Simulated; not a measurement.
Nudged elastic band run: BF2H3O

Input:

```yaml
crystal:
  periodic: [false, false, false]
  atoms:
    - { symbol: B, position_ang: [-0.112566, -0.493415, -0.124502] }
    - { symbol: F, position_ang: [-0.003998, -0.769455, 1.17406] }
    - { symbol: O, position_ang: [0.953614, -0.496406, -0.944626] }
    - { symbol: H, position_ang: [1.781022, -0.707754, -0.493798] }
    - { symbol: F, position_ang: [-1.310737, -0.220719, -0.609169] }
    - { symbol: H, position_ang: [0.221952, 2.371989, 0.820149] }
    - { symbol: H, position_ang: [0.189013, 1.889359, 1.407187] }
basis:
  gaussian: { orbitals: def2-SVP }
hamiltonian:
  xc: b3lyp
  dispersion: d4
neb:
  order_check: false
  images: 5
  f_tol: 0.05
  max_iterations: 60
  final_atoms:
    - { symbol: B, position_ang: [-0.20177894, 0.59788813, -0.48905061] }
    - { symbol: F, position_ang: [0.33394291, -0.00523102, 2.282414] }
    - { symbol: O, position_ang: [1.05786031, 0.12771571, -0.27186142] }
    - { symbol: H, position_ang: [1.18458898, -0.7760329, -0.60171049] }
    - { symbol: F, position_ang: [-1.09284188, -0.18472154, -1.08416809] }
    - { symbol: H, position_ang: [-0.47890311, 1.71687108, -0.16391928] }
    - { symbol: H, position_ang: [0.91543173, 0.09710954, 1.55759688] }
  initial_path:
    images:
      - { positions_ang: [[-0.112566, -0.493415, -0.124502], [-0.003998, -0.769455, 1.17406], [0.953614, -0.496406, -0.944626], [1.781022, -0.707754, -0.493798], [-1.310737, -0.220719, -0.609169], [0.221952, 2.371989, 0.820149], [0.189013, 1.889359, 1.407187]] }
      - { positions_ang: [[-0.07532302, -0.33075711, -0.08019346], [0.00454259, -0.50228886, 1.3419906], [1.03929047, -0.33543829, -0.86739612], [1.69223673, -0.79407426, -0.61272425], [-1.25805302, -0.15632021, -0.61804914], [0.1689237, 2.05384069, 0.69529142], [0.14668255, 1.63863703, 1.37038195]] }
      - { positions_ang: [[-0.03808005, -0.16809921, -0.03588491], [0.01308319, -0.23512272, 1.5099212], [1.12496694, -0.17447058, -0.79016625], [1.60345146, -0.88039451, -0.7316505], [-1.20536905, -0.09192142, -0.62692928], [0.1158954, 1.73569238, 0.57043384], [0.10435211, 1.38791506, 1.33357689]] }
      - { positions_ang: [[-0.00083707, -0.00544132, 0.00842363], [0.02162378, 0.03204342, 1.6778518], [1.21064341, -0.01350286, -0.71293637], [1.51466619, -0.96671477, -0.85057674], [-1.15268507, -0.02752263, -0.63580942], [0.0628671, 1.41754406, 0.44557626], [0.06202166, 1.1371931, 1.29677184]] }
      - { positions_ang: [[-0.0678177, 0.1956685, -0.15740111], [0.12573016, 0.01961861, 1.87937253], [1.15971571, 0.03356999, -0.56591139], [1.40464045, -0.90315415, -0.76762133], [-1.13273734, -0.07992226, -0.78526231], [-0.11772297, 1.51731973, 0.24241108], [0.34649168, 0.79049858, 1.38371352]] }
      - { positions_ang: [[-0.13479832, 0.39677832, -0.32322586], [0.22983654, 0.00719379, 2.08089327], [1.10878801, 0.08064285, -0.4188864], [1.29461472, -0.83959353, -0.68466591], [-1.11278961, -0.1323219, -0.9347152], [-0.29831304, 1.6170954, 0.0392459], [0.63096171, 0.44380406, 1.4706552]] }
      - { positions_ang: [[-0.20177894, 0.59788813, -0.48905061], [0.33394291, -0.00523102, 2.282414], [1.05786031, 0.12771571, -0.27186142], [1.18458898, -0.7760329, -0.60171049], [-1.09284188, -0.18472154, -1.08416809], [-0.47890311, 1.71687108, -0.16391928], [0.91543173, 0.09710954, 1.55759688]] }
```

Command:

```bash
$ dft run input.yaml --threads 1 --pin off --max-ram 2048MiB --backend cpu --events-out ev --progress --plain --runs-dir out
```

Output, in part (warnings, iteration lines, the closing report on the highest movable image, with atoms numbered from 0):

```
NEB end point (image 0): max|allowed force component| = 2.685e-2 eV/Å (the criterion of neb.relax_end_points is 1.000e-2)
NEB end point (image 6): max|allowed force component| = 2.227e-2 eV/Å (the criterion of neb.relax_end_points is 1.000e-2)
NEB iter   1: max|band force component| = 8.965e0 eV/Å  barrier→ = 3.5472 eV  barrier← = 2.3500 eV  Δτ_max = 0.2000 Å  (169 SCF iters)
NEB iter   2: max|band force component| = 2.062e0 eV/Å  barrier→ = 2.3642 eV  barrier← = 1.1670 eV  Δτ_max = 0.1969 Å  (163 SCF iters)
NEB iter   3: max|band force component| = 2.613e0 eV/Å  barrier→ = 2.3063 eV  barrier← = 1.1091 eV  Δτ_max = 0.1012 Å  (142 SCF iters)
NEB iter   4: max|band force component| = 1.045e0 eV/Å  barrier→ = 2.3288 eV  barrier← = 1.1316 eV  Δτ_max = 0.1379 Å  (137 SCF iters)
NEB iter   5: max|band force component| = 7.318e-1 eV/Å  barrier→ = 2.2751 eV  barrier← = 1.0779 eV  Δτ_max = 0.1923 Å  (144 SCF iters)
NEB iter   6: max|band force component| = 9.606e-1 eV/Å  barrier→ = 2.2193 eV  barrier← = 1.0221 eV  Δτ_max = 0.0623 Å  (147 SCF iters)
NEB iter   7: max|band force component| = 6.806e-1 eV/Å  barrier→ = 2.1518 eV  barrier← = 0.9547 eV  Δτ_max = 0.0633 Å  (145 SCF iters)
NEB iter   8: max|band force component| = 5.008e-1 eV/Å  barrier→ = 2.0094 eV  barrier← = 0.8122 eV  Δτ_max = 0.0636 Å  (147 SCF iters)
NEB iter   9: max|band force component| = 8.996e-1 eV/Å  barrier→ = 2.1749 eV  barrier← = 0.9777 eV  CI = image 3  Δτ_max = 0.0989 Å  (144 SCF iters)
NEB iter  10: max|band force component| = 3.075e-1 eV/Å  barrier→ = 2.2391 eV  barrier← = 1.0419 eV  CI = image 3  Δτ_max = 0.1915 Å  (147 SCF iters)
NEB iter  11: max|band force component| = 2.400e0 eV/Å  barrier→ = 2.2353 eV  barrier← = 1.0381 eV  CI = image 3  Δτ_max = 0.0995 Å  (152 SCF iters)
NEB iter  12: max|band force component| = 1.947e-1 eV/Å  barrier→ = 2.2319 eV  barrier← = 1.0347 eV  CI = image 3  Δτ_max = 0.0923 Å  (147 SCF iters)
NEB iter  13: max|band force component| = 1.317e-1 eV/Å  barrier→ = 2.2312 eV  barrier← = 1.0341 eV  CI = image 3  Δτ_max = 0.0195 Å  (140 SCF iters)
NEB iter  14: max|band force component| = 6.956e-2 eV/Å  barrier→ = 2.2304 eV  barrier← = 1.0333 eV  CI = image 3  Δτ_max = 0.0117 Å  (134 SCF iters)
NEB iter  15: max|band force component| = 5.348e-2 eV/Å  barrier→ = 2.2299 eV  barrier← = 1.0327 eV  CI = image 3  Δτ_max = 0.0088 Å  (111 SCF iters)
NEB iter  16: max|band force component| = 3.348e-2 eV/Å  barrier→ = 2.2298 eV  barrier← = 1.0326 eV  CI = image 3  Δτ_max = 0.0000 Å  (238 SCF iters)
Total energy: -8201.78098079 eV, -301.4098916771 hartree
Atom 0 at     0.098752     0.218824     0.030147 Å, force    -0.006380    -0.009049    -0.004553 eV/Å
Atom 1 at    -0.021211    -0.039139     1.651682 Å, force     0.001209     0.005623    -0.001076 eV/Å
Atom 2 at     1.320692    -0.125449    -0.450902 Å, force    -0.010282    -0.002900     0.002192 eV/Å
Atom 3 at     1.289394    -0.879785    -1.052671 Å, force     0.004563     0.004428     0.001384 eV/Å
Atom 4 at    -1.045402    -0.197441    -0.525877 Å, force     0.005751     0.000657     0.000184 eV/Å
Atom 5 at     0.064766     1.543132     0.326013 Å, force     0.000884     0.006532     0.002734 eV/Å
Atom 6 at     0.011309     1.053456     1.250909 Å, force     0.004255    -0.005293    -0.000864 eV/Å
Dipole moment:     0.092581     0.068229    -0.131546 e Å
```

The run converged. Beside the main top the profile has a ripple of under 15 meV (maxima at images 1, 3), which may be a very shallow well or noise. Neighbouring images differ by up to 1.9 eV, so the band resolves the path poorly. A vibrational analysis at the climbing image gives one clearly imaginary mode, 1204i cm⁻¹: a first-order saddle point. The orbitals stay closed-shell, which can raise the energy where a bond breaks towards radicals; this wasn't checked here.

Final band (atoms are numbered from 1 in the order of the input):

```tsv
image	path coordinate (Å)	energy (kJ/mol)	B1–F2 (Å)	H6–H7 (Å)	B1–H6 (Å)
0	0.00	0.0	1.33	0.76	3.04
1	0.91	32.6	1.33	0.76	2.35
2	1.83	32.0	1.34	0.76	2.09
3	2.74	215.1	1.65	1.05	1.36
4	3.63	129.0	2.47	1.79	1.21
5	4.51	124.7	2.62	2.44	1.20
6	5.39	115.5	2.89	2.74	1.20
```

Time of the run: 3.6 min on 1 thread of Intel(R) Xeon(R) Platinum 8175M CPU @ 2.50GHz (Skylake/Cascade Lake), with other jobs on the host, peak memory 0.15 GiB.
